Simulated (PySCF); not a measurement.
Isomers of C3H7NSSi2, mass 144.984 u with the commonest isotopes. Method: CAM-B3LYP/def2-SVPD in PySCF (dipole) on a GFN2-xTB geometry, gas phase. One conformer each, none proved a minimum here; rigid rotors.

Question: Order these by out-of-plane moment Σ m c² = (Ia + Ib − Ic)/2, largest first.
A. `[N:1]#[C:2][C@@H:3]1[SiH2:4][CH2:5][S:6][SiH2:7]1` with C2–C3–Si4–C5 -160°, C3–Si4–C5–S6 35°, Si4–C5–S6–Si7 -17°, C5–S6–Si7–C3 -7°
B. `[N:1]#[C:2][Si@H:3]1[CH2:4][SiH2:5][S:6][CH2:7]1` with C2–Si3–C4–Si5 134°, Si3–C4–Si5–S6 2°, C4–Si5–S6–C7 -24°, Si5–S6–C7–Si3 38°
C. `[SiH3:1][SiH2:2][c:3]1[cH:4][n:5][cH:6][s:7]1` with Si1–Si2–C3–C4 -94°
D. `[N:1]#[C:2][C@@:3]1([SiH3:4])[CH2:5][Si@H:6]1[SH:7]` with C5–Si6–S7–H 57°

Answer: C (65.20 u·Å²), D (49.00 u·Å²), B (32.33 u·Å²), A (16.19 u·Å²).

Question: Order these by rotational constant A, largest first.
A. `[SiH3:1][SiH2:2][c:3]1[cH:4][n:5][cH:6][s:7]1` with Si1–Si2–C3–C4 -94°
B. `[N:1]#[C:2][C@@H:3]1[SiH2:4][CH2:5][S:6][SiH2:7]1` with C2–C3–Si4–C5 -160°, C3–Si4–C5–S6 35°, Si4–C5–S6–Si7 -17°, C5–S6–Si7–C3 -7°
C. `[N:1]#[C:2][Si@H:3]1[CH2:4][SiH2:5][S:6][CH2:7]1` with C2–Si3–C4–Si5 134°, Si3–C4–Si5–S6 2°, C4–Si5–S6–C7 -24°, Si5–S6–C7–Si3 38°
D. `[N:1]#[C:2][C@@:3]1([SiH3:4])[CH2:5][Si@H:6]1[SH:7]` with C5–Si6–S7–H 57°

Answer: A (3106 MHz), C (2885 MHz), B (2462 MHz), D (2341 MHz).

Question: Order these by dipole moment, largest first.
A. `[N:1]#[C:2][Si@H:3]1[CH2:4][SiH2:5][S:6][CH2:7]1` with C2–Si3–C4–Si5 134°, Si3–C4–Si5–S6 2°, C4–Si5–S6–C7 -24°, Si5–S6–C7–Si3 38°
B. `[SiH3:1][SiH2:2][c:3]1[cH:4][n:5][cH:6][s:7]1` with Si1–Si2–C3–C4 -94°
C. `[N:1]#[C:2][C@@:3]1([SiH3:4])[CH2:5][Si@H:6]1[SH:7]` with C5–Si6–S7–H 57°
D. `[N:1]#[C:2][C@@H:3]1[SiH2:4][CH2:5][S:6][SiH2:7]1` with C2–C3–Si4–C5 -160°, C3–Si4–C5–S6 35°, Si4–C5–S6–Si7 -17°, C5–S6–Si7–C3 -7°

Answer: C (4.21 D), D (3.80 D), A (2.74 D), B (1.42 D).

| SMILES | point group | Ia (u·Å²) | Ib (u·Å²) | Ic (u·Å²) | κ | μa (D) | μb (D) | μc (D) |
| --- | --- | --- | --- | --- | --- | --- | --- | --- |
| N#C[C@@H]1[SiH2]CS[SiH2]1 | C1 | 205.23 | 432.87 | 605.73 | -0.59 | 3.05 | 1.66 | 1.54 |
| N#C[C@@]1([SiH3])C[Si@H]1S | C1 | 215.90 | 505.22 | 623.12 | -0.75 | 0.94 | 4.09 | 0.28 |
| N#C[Si@H]1C[SiH2]SC1 | C1 | 175.20 | 542.63 | 653.18 | -0.85 | 2.20 | 1.15 | 1.17 |
| [SiH3][SiH2]c1cncs1 | C1 | 162.70 | 624.35 | 656.65 | -0.97 | 1.03 | 0.89 | 0.41 |

Time and hardware: 4 timed runs behind this (TDDFT CAM-B3LYP/def2-SVPD; inputs of 14 atoms) needed 86 to 94 s of wall time each, on one thread of Arm Neoverse N1. The hosts were shared, so the times are rough.
